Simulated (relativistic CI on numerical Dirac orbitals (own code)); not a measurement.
Cm20+: q coefficients and field-shift factors

Computed by Dirac-Coulomb-Breit CI, orbitals from a KLI potential per configuration, derivatives by finite differences, unscaled Slater integrals, QED left out (own radial code, finite nucleus).

Configuration list (outside the closed core [Kr] 4d10 4f14): 5s²5p⁶5d⁸, 5s²5p⁶5d⁷5f, 5s²5p⁵5d⁹, 5s²5p⁶5d⁷6s, 5s²5p⁴5d¹⁰, 5s5p⁶5d⁹, 5s²5p⁶5d⁷6p, 5s²5p⁶5d⁶6s². Levels of other configurations are missing.

With x = (α/α₀)² − 1 an excitation energy changes as ω = ω₀ + qx; K = 2q/ω₀ is the relative enhancement. Terms are leading LS components, so labels can repeat. The field-shift factor is F = δν/δ⟨r²⟩ for the transition from the lowest level.

Lowest level 5s²5p⁶5d⁸ ³F4.

```tsv
Level	ω₀ (cm⁻¹)	q (cm⁻¹)	F (GHz/fm²)
5s²5p⁶5d⁸ ¹D2	15542	-1026	0.931
5s²5p⁶5d⁸ ³P0	50736	3092	3.35
5s²5p⁶5d⁸ ³F3	97180	101400	15.1
5s²5p⁶5d⁸ ³P2	114415	102300	16.4
5s²5p⁶5d⁸ ³P1	122625	101700	17.6
5s²5p⁶5d⁸ ¹G4	128313	99560	16.6
5s²5p⁶5d⁸ ³F2	208561	203500	30.2
5s²5p⁶5d⁸ ¹S0	255434	202200	31.9
5s²5p⁶5d⁷6s ⁵F5	920100	-505200	1810
5s²5p⁶5d⁷6s ³F4	936437	-495900	1770
5s²5p⁶5d⁷6s ³P2	949852	-503200	1800
5s²5p⁶5d⁷6s ³D1	955880	-499100	1780
5s²5p⁶5d⁷6s ³D3	960825	-499100	1800
```

At this charge energies of transitions that change n are usually good to better than 1 %, and those within a shell (Δn = 0) to a few per cent. Terms inside the open d or f shell come out 10 to 20 % too wide with unscaled integrals.

Question: Which transition from the lowest level has the largest |K|?

Answer: 5s²5p⁶5d⁸ ³F3 at 97180 cm⁻¹, K = 2.09.
